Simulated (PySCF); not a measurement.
Species: C₆H₈O₂ (charge +1 and doublet state).
Atom-mapped SMILES: `[CH2+:1][C:2]1[CH2:3][CH2:4][C@H:5]1[C:6](=[O:7])[OH:8]` (hydrogens: H9, H10 on C1; H11, H12 on C3; H13, H14 on C4; H15 on C5; H16 on O8)

Structure used (GFN2-xTB), in Å, numbered top down from 1:
```
atom  x, y, z in Å
C1    -1.0395    1.9124   -0.1507
C2    -0.7894    0.6265    0.1221
C3    -1.5136   -0.6693   -0.0442
C4    -0.2492   -1.4241    0.3775
C5     0.4314   -0.0764    0.6071
C6     1.6913    0.2847   -0.2490
O7     1.9935    1.4220   -0.4252
O8     2.2807   -0.7939   -0.6720
H9    -0.2264    2.6273   -0.1971
H10   -2.0339    2.2827   -0.3501
H11   -1.9276   -0.8773   -1.0309
H12   -2.3313   -0.7530    0.6791
H13   -0.3286   -2.0435    1.2704
H14    0.1883   -2.0373   -0.4097
H15    0.7443    0.1497    1.6314
H16    3.1023   -0.6215   -1.1701
```

The hyperfine couplings belong to this conformer and change with its torsions.

Level of theory: PySCF, UKS B3LYP, pcH-1 on C H O, non-relativistic, mean-field spin-orbit, GIAO. The structure is a single GFN2-xTB conformer in the gas phase; no vibrational or solvent corrections. The geometry wasn't refined by DFT: couplings that depend on bond lengths, twists or pyramidal angles can differ widely from those at the functional's own minimum, by a factor of two or more for some ions and for spin on atoms past the first row. The frame is twisted about the C1–C2 bond at this geometry (dihedral H9–C1–C2–C5 = 11°); couplings at other torsion angles weren't computed. Stability of the SCF solution: not tested.

Problem. Predict the first-order ENDOR lines of C6, C1, H12, H15, H13, H11, H10, H9 and H16 under fast tumbling at B = 341.8 mT (X band).

Solution. For S = 1/2 in fast tumbling each set of equivalent nuclei gives two lines, ν± = |νn ± a/2| to first order, with νn = g_N μN B/h and μN/h = 7.62259 MHz/T.

| nuclei | isotope | g_N | νn (MHz) | a_iso (MHz) | lower line (MHz) | upper line (MHz) |
| --- | --- | --- | --- | --- | --- | --- |
| C6 | 13C | 1.4048 | 3.66 | 44.37 | 18.52 | 25.84 |
| C1 | 13C | 1.4048 | 3.66 | 30.31 | 11.50 | 18.82 |
| H12 | 1H | 5.5857 | 14.55 | 125.27 | 48.08 | 77.19 |
| H15 | 1H | 5.5857 | 14.55 | 38.55 | 4.72 | 33.83 |
| H13 | 1H | 5.5857 | 14.55 | 25.71 | 1.70 | 27.41 |
| H11 | 1H | 5.5857 | 14.55 | 20.73 | 4.19 | 24.92 |
| H10 | 1H | 5.5857 | 14.55 | -16.61 | 6.25 | 22.86 |
| H9 | 1H | 5.5857 | 14.55 | -13.58 | 7.76 | 21.34 |
| H16 | 1H | 5.5857 | 14.55 | 10.27 | 9.42 | 19.69 |

The rows for 13C, of low natural abundance, apply to labelled samples.

Problem. Which pairs are centred on the nuclear Larmor frequency, and which on half the coupling?

Solution. Centred on νn, since |a| < 2νn: H13, H11, H10, H9 and H16. Centred on |a|/2 and split by 2νn: C6, C1, H12 and H15.

Problem. At what field would the lower line of H9 fall to zero frequency?

Solution. Where νn = |a|/2, that is B = 6.79 MHz/(5.5857 × 7.62259 MHz/T) = 159 mT, as far as first order holds there.

Couplings of abundant isotopes left out: H14 (29.3 MHz).

H9 and H10 aren't averaged: C1 is flat or nearly so (angle sum 360°), and its turn about the short C1–C2 bond (1.34 Å) is taken as slow.

The Mulliken spin populations are largest on C1 (+0.51), C2 (+0.19) and O7 (+0.15). The angles at C1 add up to 360.0°, so it is planar.

The SMILES draws the unpaired electron on C2; the largest computed Mulliken spin population is on C1 (0.51 against 0.19).

The PySCF run behind this (16 atoms in its input) took 71 s of wall time on one thread of Arm Neoverse V2, with a peak memory of 0.97 GiB. The host was shared, so the time is rough.
